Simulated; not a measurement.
All-electron atom: Cm50+ in [Kr] 4d10. All-electron calculation, non-relativistic Kohn-Sham, TPSS, spin-polarised, spherical densities, point nucleus; meta-GGA in the generalised Kohn-Sham scheme; relativity is left out, which matters for an element this heavy. Program: a radial shooting solver on a logarithmic mesh with Libxc functionals.

Normalised radial functions P(r) = r R(r), r in bohr:

| r | 4s | 4d |
|---|---|---|
| 0.001731 | 0.2553 | 0.0002 |
| 0.0022 | 0.3094 | 0.0003 |
| 0.002797 | 0.3698 | 0.0007 |
| 0.003556 | 0.4338 | 0.0014 |
| 0.004521 | 0.4963 | 0.0027 |
| 0.005747 | 0.5486 | 0.0053 |
| 0.007306 | 0.5772 | 0.0104 |
| 0.009287 | 0.5638 | 0.0201 |
| 0.01181 | 0.4860 | 0.0382 |
| 0.01501 | 0.3221 | 0.0709 |
| 0.01908 | 0.0612 | 0.1281 |
| 0.02406 | -0.2688 | 0.2197 |
| 0.03059 | -0.6305 | 0.3677 |
| 0.03889 | -0.8933 | 0.5815 |
| 0.04943 | -0.8947 | 0.8543 |
| 0.06284 | -0.5041 | 1.1373 |
| 0.07989 | 0.2458 | 1.3179 |
| 0.1016 | 1.0401 | 1.2247 |
| 0.1291 | 1.3348 | 0.7000 |
| 0.1641 | 0.7112 | -0.2505 |
| 0.2086 | -0.6422 | -1.3294 |
| 0.2652 | -1.8642 | -2.0224 |
| 0.3372 | -2.1170 | -1.9607 |
| 0.4286 | -1.4425 | -1.2986 |
| 0.5449 | -0.6032 | -0.5688 |
| 0.6927 | -0.1460 | -0.1530 |
| 0.8806 | -0.0182 | -0.0224 |

4s: eigenvalue -3330.3 eV, 3 radial nodes at r = 0.0200, 0.0744, 0.188 bohr, <r> = 0.320 bohr, 90 % of the charge inside 0.450 bohr. 4d: eigenvalue -2953.2 eV, 1 radial node at r = 0.155 bohr, <r> = 0.303 bohr, 90 % of the charge inside 0.440 bohr.

Timing: the calculation behind this took 0.12 s (wall time) on one thread (processor not recorded).
